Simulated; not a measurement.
Br16+, configuration [Ar] 4f1 (not the ground configuration).

All-electron calculation, Dirac Kohn-Sham, BP86, spin-unpolarised, spherical densities, point nucleus; open shells are shared between the two j in proportion to 2j + 1. Program: a radial shooting solver on a logarithmic mesh with Libxc functionals.

Energy parts (eV):
part                       energy
total                  -67093.318
kinetic                 68937.116
electron-nucleus      -150754.293
Hartree                 16720.685
exchange-correlation    -1996.826

Orbitals (lengths in bohr, moments of r in powers of bohr; <r^-3> diverges for s and p1/2):
\begin{tabular}{lrrrrrr}
orbital & occ. & eigenvalue (eV) & <r^4> & <r^-3> & <r^2> & small-component weight \\ \hline
1s1/2 & 2 & -13910.66 & 0.00001562 & - & 0.002462 & 1.61e-02 \\
2s1/2 & 2 & -2328.466 & 0.002979 & - & 0.04166 & 3.22e-03 \\
2p1/2 & 2 & -2158.550 & 0.002042 & - & 0.03200 & 3.20e-03 \\
2p3/2 & 4 & -2110.674 & 0.002202 & 1309 & 0.03339 & 3.13e-03 \\
3s1/2 & 2 & -732.8381 & 0.1128 & - & 0.2753 & 1.00e-03 \\
3p1/2 & 2 & -674.3923 & 0.1102 & - & 0.2667 & 9.69e-04 \\
3p3/2 & 4 & -664.8387 & 0.1159 & 263.8 & 0.2739 & 9.53e-04 \\
3d3/2 & 0 & -572.5407 & 0.09143 & 39.51 & 0.2299 & 8.69e-04 \\
3d5/2 & 0 & -570.6259 & 0.09275 & 38.35 & 0.2318 & 8.64e-04 \\
4s1/2 & 0 & -339.3984 & 1.739 & - & 1.122 & 4.18e-04 \\
4p1/2 & 0 & -316.9741 & 1.882 & - & 1.159 & 4.01e-04 \\
4p3/2 & 0 & -314.0008 & 1.953 & 82.36 & 1.181 & 3.96e-04 \\
4f5/2 & 0.428571 & -248.3543 & 1.630 & 2.798 & 1.032 & 3.05e-04 \\
4f7/2 & 0.571429 & -248.2045 & 1.636 & 2.783 & 1.034 & 3.04e-04 \\
5f5/2 & 0 & -154.5883 & 17.55 & 1.365 & 3.525 & 1.79e-04 \\
5f7/2 & 0 & -154.5127 & 17.59 & 1.357 & 3.530 & 1.79e-04 \\
\end{tabular}

The highest occupied level is 4f7/2 at -248.20 eV. The configuration is held as typed, so some empty levels lie below it. The density falls to 0.001 e/bohr^3 at r = 1.93 bohr.

Cost: the calculation behind this took 0.09 s of wall time on one thread (processor not recorded).
